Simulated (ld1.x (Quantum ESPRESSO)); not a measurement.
# Cm: PAW pseudisation with PBE, scalar-relativistic reference atom.

- Element: Cm
- Generator: ld1.x (Quantum ESPRESSO) 7.5
- Type: PAW
- Functional: PBE
- Relativity: scalar-relativistic
- Frozen core: [Xe] 4f14 5d10
- Valence charge: 18
- Reference configuration: 5f8 6s2 6p6 6d0 7s2 7p0
- Partial waves: 6s (bound): rcut 1.75, rcutus 1.95 bohr; 7s (bound): rcut 1.75, rcutus 1.95 bohr; 6p (bound): rcut 2.65, rcutus 3.15 bohr; 7p (bound, empty): rcut 2.65, rcutus 3.15 bohr; 6d (bound, empty): rcut 0.90, rcutus 1.00 bohr; 6d channel at 0.7 Ry: rcut 0.90, rcutus 1.00 bohr; 5f (bound): rcut 0.95, rcutus 1.25 bohr; 5f channel at 4.15 Ry: rcut 0.95, rcutus 1.25 bohr
- Local potential: all-electron potential smoothed inside 2.40 bohr (lloc = -2)
- Core correction: Bessel-smoothed model core inside 0.90 bohr
- Augmentation charge: PSQ, radius 0.90 bohr

All-electron outer shells of the reference configuration (PBE, scalar-relativistic, ld1.x):

```tsv
shell	level (eV)	outermost node (bohr)	outermost maximum (bohr)
5p	-242.54	0.38	0.65
5d	-116.29	0.40	0.73
6s	-52.63	0.72	1.23
6p	-23.31	0.82	1.51
7s	-3.91	1.62	3.40
5f	-3.06	0.40	0.93
6d	-1.04	0.98	2.42
7p	-0.91	2.11	5.13
```

Question: Does this generation succeed?

Answer: No. ld1.x (Quantum ESPRESSO) 7.5 stopped with "new_paw_hamiltonian: negative rho": the spherical valence density built from the smooth waves and the augmentation charge turned negative at some radius.

Cost: the run behind this lasted 0.22 s of wall time on one thread (processor not recorded).
